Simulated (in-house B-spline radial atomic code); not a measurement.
Whole-atom quantities along the 77-electron series, configuration 1s2 2s2 2p6 3s2 3p6 3d10 4s2 4p6 4d10 4f14 5s2 5p6 5d3/2(4) 5d5/2(5). Breit and QED terms are first order and not part of the total energy; the density at the nucleus is averaged over the nuclear charge. Computed with a radial B-spline atomic code at the basis-set limit: Dirac-Hartree-Fock, jj configuration that fills j = l - 1/2 first, finite nuclei.

```
  ion    Z  E/Z² (Eh)  Σ<r²> (bohr²)  n(0)/Z³ (bohr⁻³)  Lamb diamagnetic shielding (ppm)  repulsion over attraction  Breit energy (eV)  self-energy (eV)  vacuum polarisation (eV)
Ra11+   88    -3.2279         20.519             5.774                             12799                    0.13475             847.09            762.56                   -169.01
Ac12+   89    -3.2476         19.392             6.084                           13040.7                    0.13338             882.28            799.71                   -180.11
Th13+   90    -3.2673         18.367            6.3165                           13285.1                    0.13201             918.55             838.5                   -191.68
Pa14+   91          ?              ?                 ?                                 ?                          ?                  ?                 ?                         ?
 U15+   92    -3.3069         16.574            6.9176                           13785.9                    0.12926             994.69            921.46                   -217.34
Np16+   93    -3.3269         15.784            7.3536                           14043.4                    0.12786            1034.69            965.87                   -231.75
Pu17+   94    -3.3467         15.055            7.6168                           14303.2                    0.12648            1075.81            1012.3                    -246.5
Am18+   95          ?              ?                 ?                                 ?                          ?                  ?                 ?                         ?
Cm19+   96    -3.3869          13.75            8.5111                           14839.6                    0.12368             1162.3           1111.76                   -279.99
Bk20+   97     -3.407         13.164            8.9694                           15114.9                    0.12229             1207.6           1164.89                   -298.34
Cf21+   98    -3.4273         12.617            9.4287                           15395.1                    0.12089            1254.33           1220.39                   -317.81
Es22+   99    -3.4477         12.105             9.941                             15681                    0.11949            1302.58           1278.41                   -338.69
Fm23+  100    -3.4682         11.625            10.454                           15972.4                    0.11809            1352.34           1339.09                   -360.86
Md24+  101    -3.4888         11.174            11.035                           16270.3                    0.11669            1403.74           1402.63                   -384.69
No25+  102          ?              ?                 ?                                 ?                          ?                  ?                 ?                         ?
Lr26+  103    -3.5306         10.349            12.259                             16885                    0.11389            1511.52           1538.98                   -437.17
Rf27+  104    -3.5517         9.9711            12.965                           17203.3                    0.11249            1568.08           1612.31                   -466.34
```

Problem. Fill in the row of Pa14+.

Solution. E/Z² (Eh): -3.2872; Σ<r²> (bohr²): 17.432; n(0)/Z³ (bohr⁻³): 6.686; Lamb diamagnetic shielding (ppm): 13534.3; repulsion over attraction: 0.13063; Breit energy (eV): 956.08; self-energy (eV): 879.08; vacuum polarisation (eV): -204.32.

Problem. Fill in the row of Am18+.

Solution. E/Z² (Eh): -3.3667; Σ<r²> (bohr²): 14.378; n(0)/Z³ (bohr⁻³): 8.0065; Lamb diamagnetic shielding (ppm): 14568.5; repulsion over attraction: 0.12509; Breit energy (eV): 1118.34; self-energy (eV): 1060.9; vacuum polarisation (eV): -262.56.

Problem. Fill in the row of No25+.

Solution. E/Z² (Eh): -3.5097; Σ<r²> (bohr²): 10.749; n(0)/Z³ (bohr⁻³): 11.657; Lamb diamagnetic shielding (ppm): 16574.6; repulsion over attraction: 0.11529; Breit energy (eV): 1456.8; self-energy (eV): 1469.2; vacuum polarisation (eV): -410.18.

Problem. With what power of Z does the column «Breit energy (eV)» change over this range?

Solution. A fit of the logarithm of its size against log Z from Z = 88 to 104 has slope 3.68.

Cost: 17 timed runs behind this took 0.78 to 2.8 s of wall time each (median 1.2 s), on one thread (processor not recorded).
